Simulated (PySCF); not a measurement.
A species of formula C4H11O2P has this rotational fingerprint, computed with PBE0/def2-SVPD in PySCF (dipole) on a GFN2-xTB geometry, gas phase:

- Rotational constants: A = 3758, B = 1259, C = 1195 MHz
- Dipole components: |μa| = 1.28 D, |μb| = 3.38 D, |μc| = 2.09 D
- Inertial defect: -113.07 u·Å²
- κ: -0.95

Question: Which candidate fits, each taken in the one conformer that was computed?
A. `[CH3:1][O:2][CH2:3][P:4]([CH3:5])([CH3:6])=[O:7]` with C1–O2–C3–P4 -70°, O2–C3–P4–C5 -47°
B. `[CH3:1][P@@H:2](=[O:3])[CH2:4][CH2:5][CH2:6][OH:7]` with C1–P2–C4–C5 -170°, P2–C4–C5–C6 -57°, C4–C5–C6–O7 -52°, C5–C6–O7–H -63°

Answer: B. It is C[P@@H](=O)CCCO, a near-prolate asymmetric top, point group C1. The candidates at the same level (rigid rotor, commonest isotopes):

```csv
SMILES,A (MHz),B (MHz),C (MHz),μa (D),μb (D),μc (D),Δ (u·Å²),point group,rotor
COCP(C)(C)=O,3298,1479,1455,0.64,2.95,0.83,-147.43,C1,near-prolate asymmetric top
C[P@@H](=O)CCCO,3758,1259,1195,1.28,3.38,2.09,-113.07,C1,near-prolate asymmetric top
```

`COCP(C)(C)=O` has C 22 % too high. No structure here is proved a minimum.

Of two timed runs behind this (TDDFT PBE0/def2-SVPD; inputs of 18 atoms), the shorter needed 53 s of wall time and the longer 81 s, on one thread of Arm Neoverse N1 or Arm Neoverse V1. The hosts were shared with other jobs.
